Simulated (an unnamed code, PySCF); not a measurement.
This PySCF input computes a SVWN5/def2-TZVPD energy:

```python
from pyscf import gto, scf, dft

mol = gto.M(
    atom='''
    Ga   -0.00000000   -0.00000000   -1.36955424
    Ga    0.00000000    0.00000000    1.36955424
    ''',
    basis='def2-tzvpd',
    charge=0,
    spin=2,
    symmetry='D2h',
    verbose=4,
)

mf = dft.UKS(mol, xc='svwn').density_fit(auxbasis='def2-universal-jkfit')
mf.grids.level = 3
mf.conv_tol = 1e-9
mf.max_cycle = 100
mf.max_memory = 1500
mf.kernel()
if not mf.converged:
    mf = mf.newton()
    mf.kernel(mf.make_rdm1())
mf.analyze()
```

Problem. Write the same calculation for the unnamed code and say what it gives.

Solution. 
Unnamed-code input:
```yaml
crystal:
  periodic: [false, false, false]
  atoms:
    - {symbol: Ga, position_ang: [-0.00000000, -0.00000000, -1.36955424]}
    - {symbol: Ga, position_ang: [0.00000000, 0.00000000, 1.36955424]}
basis:
  gaussian:
    orbitals: def2-TZVPD
hamiltonian:
  xc: {name: SVWN5}
magnetization: {spin_polarized: true, initial_magnetization: 2}
output: {forces: true}
```
It gives -3843.63532 Eh, and PySCF -3843.63537 Eh, a difference of 0.05 mEh, from the treatment of integrals and grids.
